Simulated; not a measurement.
Consider the cleavage of the Si–Si bond: `F[SiH]([SiH3])[SiH3]` + `N=CCl` → `[SiH3]/N=C/Cl` + `F[SiH2][SiH3]`.

Gas-phase electronic energies from the program, PBE0-D4/def2-TZVP geometries. CCSD(T)/CBS is the MP2 limit (def2-TZVPP, def2-QZVPP) plus CCSD(T) − MP2 in def2-TZVPP, frozen cores. This one scheme is used for every species. Functionals use def2-TZVPP. B3LYP here is the variant with VWN-RPA as its local correlation; programs differ in this. One conformer a species, not always the lowest.

CCSD(T)/CBS gives -11.1 kcal/mol.

Q: Another level gave -7.5 kcal/mol. Which?
A. PBE/def2-TZVPP
B. ωB97X-V/def2-TZVPP
C. B3LYP/def2-TZVPP
D. LC-ωPBE/def2-TZVPP

A: A. PBE -7.5, ωB97X-V -10.5, LC-ωPBE -9.4, B3LYP -12.0 kcal/mol.

Largest T1 diagnostic among the species: 0.013.

At CCSD(T), def2-SVP lies +1.4 kcal/mol from the extrapolated value and def2-TZVPP −0.1 kcal/mol. Leaving LDA and LC-ωPBE aside and taking each functional with its dispersion term where it has one, the values, not all of them listed here, spread over 5.8 kcal/mol, from B2PLYP to PBE-D4.

CCSD(T)/CBS has its own doubt, a few kJ/mol and more with outer-core shells, so smaller differences from it don't rank the levels.

Wall times of runs on species here (5 to 11 atoms): CCSD(T)/def2-SVP single point (4 runs), 0.6 to 2.2 s each; PBE0-D4/def2-TZVP vibrational analysis (4 runs), 28 s to 1.8 min each. They ran on 2 to 4 threads of Arm Neoverse V1 or Arm Neoverse V2 (where recorded). Some hosts were shared, so the times are rough. The program was a development build.
